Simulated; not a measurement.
GeH2Me(NMeEt) (C₄H₁₃GeN). Charge 0, multiplicity 3. Geometry B3LYP-D4/def2-SVP, that of the neutral singlet; atoms count from 1.

| atom | x (Å) | y (Å) | z (Å) |
| --- | --- | --- | --- |
| Ge1 | -1.2781 | 0.1277 | -0.7717 |
| H2 | -2.1991 | 0.8312 | 0.2696 |
| H3 | -1.1063 | 1.0627 | -1.9895 |
| C4 | -2.0788 | -1.5906 | -1.2728 |
| H5 | -2.2989 | -2.1997 | -0.3833 |
| H6 | -1.3924 | -2.1495 | -1.9262 |
| H7 | -3.0230 | -1.4194 | -1.8124 |
| N8 | 0.4385 | -0.1825 | -0.1471 |
| C9 | 0.6492 | -1.1949 | 0.8672 |
| C10 | 1.3942 | 0.9141 | -0.1337 |
| C11 | 1.2803 | 1.8891 | 1.0454 |
| H12 | 1.6919 | -1.5648 | 0.8283 |
| H13 | 0.4659 | -0.8556 | 1.9098 |
| H14 | -0.0052 | -2.0634 | 0.6904 |
| H15 | 2.4157 | 0.4839 | -0.1477 |
| H16 | 1.2910 | 1.4777 | -1.0776 |
| H17 | 2.0487 | 2.6771 | 0.9789 |
| H18 | 0.2932 | 2.3803 | 1.0606 |
| H19 | 1.4133 | 1.3766 | 2.0118 |

At PBE0-D4/def2-TZVP a singlet of charge 0 lies 5.40 eV below the triplet at the same geometry.

Question: Estimate the Mulliken populations from the PBE0/def2-TZVP orbitals of the program.

Answer: 
```json
{"atom": "Ge1", "charge (e)": "-0.56", "spin (α − β)": "0.99"}
{"atom": "H2", "charge (e)": "0.04", "spin (α − β)": "0.05"}
{"atom": "H3", "charge (e)": "0.02", "spin (α − β)": "-0.03"}
{"atom": "C4", "charge (e)": "-0.44", "spin (α − β)": "-0.07"}
{"atom": "H5", "charge (e)": "0.14", "spin (α − β)": "0.01"}
{"atom": "H6", "charge (e)": "0.14", "spin (α − β)": "0.00"}
{"atom": "H7", "charge (e)": "0.15", "spin (α − β)": "0.02"}
{"atom": "N8", "charge (e)": "0.34", "spin (α − β)": "0.62"}
{"atom": "C9", "charge (e)": "-0.23", "spin (α − β)": "-0.12"}
{"atom": "C10", "charge (e)": "0.03", "spin (α − β)": "-0.16"}
{"atom": "C11", "charge (e)": "-0.33", "spin (α − β)": "0.00"}
{"atom": "H12", "charge (e)": "0.10", "spin (α − β)": "0.08"}
{"atom": "H13", "charge (e)": "0.09", "spin (α − β)": "0.17"}
{"atom": "H14", "charge (e)": "0.11", "spin (α − β)": "0.06"}
{"atom": "H15", "charge (e)": "0.08", "spin (α − β)": "0.08"}
{"atom": "H16", "charge (e)": "0.03", "spin (α − β)": "0.14"}
{"atom": "H17", "charge (e)": "0.10", "spin (α − β)": "0.05"}
{"atom": "H18", "charge (e)": "0.11", "spin (α − β)": "0.05"}
{"atom": "H19", "charge (e)": "0.09", "spin (α − β)": "0.04"}
```
Mulliken values depend strongly on the basis.

Question: Where does the spin sit?

Answer: Summed by element: Ge 0.99, H 0.73, C -0.34, N 0.62, of 2 unpaired in all. Largest on single atoms: Ge1 0.99, N8 0.62, H13 0.17.

Question: And the Mayer bond orders between heavy atoms (over 0.3)?

Answer: Ge1–C4 0.90 (1.96 Å); N8–C9 1.02 (1.45 Å); N8–C10 1.04 (1.45 Å); C10–C11 0.99 (1.53 Å).
